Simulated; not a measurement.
A set of 12 reactions (redistribution), with CCSD(T)/CBS values in kJ/mol:

```tsv
reaction	ΔE
`C[O][Mo](=[S])(=[S])[Cl]` + `CB(C)S` → `[CH3][Mo](=[S])(=[S])[Cl]` + `COB(C)S`	-15.3
`C[CH2][Al]([CH3])[Cl]` + `C[O][GaH][Br]` → `C[CH2][Al]([Cl])[Br]` + `C[O][GaH][CH3]`	-22.7
`CN([SiH3])P` + `CB[SiH2]C` → `C[SiH2]P` + `CBN(C)[SiH3]`	-202.2
`[BH2][Al]([NH2])[SiH3]` + `FC1C[SiH2]1` → `[NH2][Al]([F])[SiH3]` + `BC1C[SiH2]1`	-395.1
`FC(F)[O][GeH3]` + `B[NH][GaH2]` → `B[NH][GeH3]` + `FC(F)[O][GaH2]`	-3.3
`C[SiH](N)[InH2]` + `[CH3][Zn][CH2][AlH2]` → `[CH3][Zn][CH2][InH2]` + `C[SiH](N)[AlH2]`	53.8
`[BH2][Al]([NH2])[SiH3]` + `[CH3][AlH][AlH][F]` → `[BH2][AlH][AlH][CH3]` + `[NH2][Al]([F])[SiH3]`	-5.9
`C[SiH](N)[InH2]` + `FB[SiH3]` → `C[SiH](N)BF` + `[SiH3][InH2]`	-3.8
`[CH3][In]([CH3])[SiH3]` + `C#CBN=C` → `C#[C][In]([CH3])[CH3]` + `C=NB[SiH3]`	37.0
`O[SiH2][SiH](O)F` + `OBOCF` → `OB[SiH](O)F` + `O[SiH2]OCF`	37.7
`C[SiH]([AlH2])CF` + `C[SiH2]CCl` → `C[SiH]([AlH2])Cl` + `C[SiH2]CCF`	-158.7
`C[CH2][Al]([CH3])[Cl]` + `CBOCO` → `C[CH2][Al]([OH])[Cl]` + `CBOCC`	-165.2
```

Gas-phase electronic energies from the program, PBE0-D4/def2-TZVP geometries. CBS: MP2 limit from def2 TZ/QZ plus the TZ coupled-cluster correction, frozen cores. DFT in def2-TZVPP. B3LYP here is the variant with VWN-RPA as its local correlation; programs differ in this. Elements past krypton have def2 core potentials. For Br, Ga, Ge, In, Mo outer-core shells are correlated without core-valence functions, which leaves a few kJ/mol of doubt a bond. Scalar relativity is left out up to krypton. Each species was taken in one conformer, which may not be the lowest. Close contacts that the SMILES don't draw, and that count in the energies: Ga···F 2.23 Å in `FC(F)[O][GaH2]`.

**Question.** Give the mean, mean absolute and largest difference (level minus CCSD(T)/CBS, kJ/mol) for: PBE-D4, r2SCAN-D4, B3LYP-D4, ωB97X-V, ωB97M-V, B2PLYP, PBE, B3LYP, MP2/def2-TZVPP, CCSD(T)/def2-TZVPP, HF/def2-QZVPP, SCS-MP2/def2-QZVPP, HF/CBS(def2), MP2/CBS(def2). (Estimate.)

**Answer.** The calculation gave: 
```csv
level,mean,mean absolute,largest
PBE-D4,6.9,8.6,19.4
r2SCAN-D4,2.8,5.9,15.2
B3LYP-D4,5.2,5.5,14.4
ωB97X-V,4.3,5.0,20.6
ωB97M-V,2.7,3.5,8.9
B2PLYP,2.3,2.7,10.3
PBE,7.0,9.0,21.8
B3LYP,5.4,6.1,18.4
MP2/def2-TZVPP,-2.8,4.2,-21.4
CCSD(T)/def2-TZVPP,0.1,2.1,5.4
HF/def2-QZVPP,3.6,8.6,26.9
SCS-MP2/def2-QZVPP,-1.0,2.8,-9.0
HF/CBS(def2),3.6,8.6,26.5
MP2/CBS(def2),-2.9,5.3,-26.8
```

The largest T1 diagnostic in the set is 0.025, for `[CH3][Mo](=[S])(=[S])[Cl]` (customary mark 0.02).

CCSD(T)/CBS is a level of theory with its own doubt, and the functionals carry their triple-zeta basis error, so these figures describe this set and don't rank the functionals.

Wall times of runs on species here (7 to 15 atoms): PBE-D4/def2-TZVPP single point (44 runs), 1.2 to 6 s each on 2 to 4 threads; B3LYP-D4/def2-TZVPP single point (44 runs), 1.9 to 12 s each on 2 to 4 threads; wB97X-V/def2-TZVPP single point (44 runs), 3.4 to 18 s each on 2 to 4 threads; wB97M-V/def2-TZVPP single point (44 runs), 4.2 to 25 s each on 2 to 4 threads; PBE0-D4/def2-TZVP relaxation (44 runs), 7.5 s to 5.3 min each on 2 to 4 threads, plus one NVIDIA H100 GPU for one of the runs; CCSD(T)/def2-TZVPP single point (42 runs), 14 s to 12 min each on 2 to 4 threads. They ran on various AMD EPYC, Arm Neoverse and Intel Xeon processors (where recorded). Some hosts and some GPUs were shared, and the program was a development build.
